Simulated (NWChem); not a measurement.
```
          SMILES   formula  geometry optimised at
-  -------------  --------  ---------------------
A       COB(Cl)I  CH3BClIO          PBE0/def2-SVP
B    C=C(F)B(N)F  C2H4BF2N    PBE-D3(BJ)/def2-SVP
C     C[SiH](C)F   C2H7FSi          PBE0/def2-SVP
D  [NH2][InH][F]    InNH3F          PBE0/def2-SVP
```

### Question
Rank by dipole moment, lowest first, as NWChem gives it at r2SCAN0/def2-SVP; def2 core potentials past Kr. Flexible species stand in one conformer each, which need not be the lowest.

### Answer
C (1.98 D), A (2.58 D), D (3.37 D), B (3.80 D)
